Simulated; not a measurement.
Reactions of AlClH₇NSi₂, SMILES `[SiH3][NH][AlH][SiH2]Cl`.

Program: an electronic-structure code. Geometries: PBE0-D4/def2-TZVP. ΔE: electronic, gas phase. CBS: MP2 limit from def2 TZ/QZ plus the TZ coupled-cluster correction, frozen cores. This one scheme is used for every species, atoms too. Functionals use def2-TZVPP. Open shells (•) are unrestricted, without spin–orbit coupling. Spin–orbit coupling would lower the free atoms: a little for Al, Cl, Si. Bonds to Ge, Se are less sure, by a few kJ/mol each and by 10 to 20 or more in all where they break to atoms, as the def2 sets lack core-valence functions. Scalar relativity is left out up to krypton. Each species was taken in one conformer, which may not be the lowest.

```json
{"reaction": "`[SiH3][NH][AlH][SiH2]Cl` + `O[SiH2][SiH2]Cl` → `[SiH3][NH][AlH][Cl]` + `O[SiH2][SiH2][SiH2]Cl`", "B2PLYP (eV)": "-0.82", "PBE-D4 (eV)": "-0.75", "PBE0-D4 (eV)": "-0.78", "CCSD(T)/CBS(def2) (eV)": "-0.80"}
{"reaction": "`[SiH3][NH][AlH][SiH2]Cl` + H–F → `[F][AlH][NH][SiH3]` + `[SiH3]Cl`", "B2PLYP (eV)": "-2.06", "PBE-D4 (eV)": "-1.69", "PBE0-D4 (eV)": "-1.73", "CCSD(T)/CBS(def2) (eV)": "-1.91"}
{"reaction": "`[SiH3][NH][AlH][SiH2]Cl` + H₂ → `[AlH2][NH][SiH3]` + `[SiH3]Cl`", "B2PLYP (eV)": "-0.26", "PBE-D4 (eV)": "0.01", "PBE0-D4 (eV)": "-0.05", "CCSD(T)/CBS(def2) (eV)": "-0.15"}
{"reaction": "`[SiH3][NH][AlH][SiH2]Cl` + `BNC` → `BN(C)[SiH2]Cl` + `[AlH2][NH][SiH3]`", "B2PLYP (eV)": "-0.49", "PBE-D4 (eV)": "-0.24", "PBE0-D4 (eV)": "-0.31", "CCSD(T)/CBS(def2) (eV)": "-0.48"}
{"reaction": "`[SiH3][NH][AlH][SiH2]Cl` + `[F][GeH3]` → `[F][GeH2][SiH2]Cl` + `[AlH2][NH][SiH3]`", "B2PLYP (eV)": "-0.06", "PBE-D4 (eV)": "0.00", "PBE0-D4 (eV)": "0.01", "CCSD(T)/CBS(def2) (eV)": "-0.03"}
{"reaction": "`[SiH3][NH][AlH][SiH2]Cl` + `CO[SiH2][SeH]` → `CO[SiH2][SiH2]Cl` + `[SiH3][NH][AlH][SeH]`", "B2PLYP (eV)": "-0.54", "PBE-D4 (eV)": "-0.47", "PBE0-D4 (eV)": "-0.49", "CCSD(T)/CBS(def2) (eV)": "-0.52"}
{"reaction": "`[SiH3][NH][AlH][SiH2]Cl` → `[SiH3][NH][AlH][Cl]` + `[SiH2]`", "B2PLYP (eV)": "1.61", "PBE-D4 (eV)": "1.90", "PBE0-D4 (eV)": "1.93", "CCSD(T)/CBS(def2) (eV)": "1.70"}
{"reaction": "`[SiH3][NH][AlH][SiH2]Cl` + H₂Se → `[SiH3][NH][AlH][SeH]` + `[SiH3]Cl`", "B2PLYP (eV)": "-1.29", "PBE-D4 (eV)": "-1.09", "PBE0-D4 (eV)": "-1.16", "CCSD(T)/CBS(def2) (eV)": "-1.28"}
{"reaction": "`[SiH3][NH][AlH][SiH2]Cl` → Al• + Cl• + 7 H• + N• + 2 Si•", "B2PLYP (eV)": "37.17", "PBE-D4 (eV)": "37.54", "PBE0-D4 (eV)": "37.31", "CCSD(T)/CBS(def2) (eV)": "37.89"}
{"reaction": "`[SiH3][NH][AlH][SiH2]Cl` + `F[SiH2]NC[SiH3]` → `[SiH3]CN[SiH2]Cl` + `F[SiH2][AlH][NH][SiH3]`", "B2PLYP (eV)": "0.10", "PBE-D4 (eV)": "0.14", "PBE0-D4 (eV)": "0.15", "CCSD(T)/CBS(def2) (eV)": "0.14"}
```

Largest T1 diagnostic: 0.018, for Al•.

Wall-clock times of runs on species here (2 to 13 atoms): PBE-D4/def2-TZVPP single point (21 runs), 0.1 to 4.1 s each; PBE0-D4/def2-TZVPP single point (21 runs), 0.05 to 5.5 s each; PBE0-D4/def2-TZVP relaxation (21 runs), 0.15 to 89 s each; PBE0-D4/def2-TZVP vibrational analysis (16 runs), 0.15 s to 4 min each; CCSD(T)/def2-TZVPP single point (21 runs), 0.1 s to 5.9 min each. They ran on 2 to 4 threads of various AMD EPYC, Arm Neoverse and Intel Xeon processors (where recorded). Some hosts were shared, so the times are rough. The program was a development build.
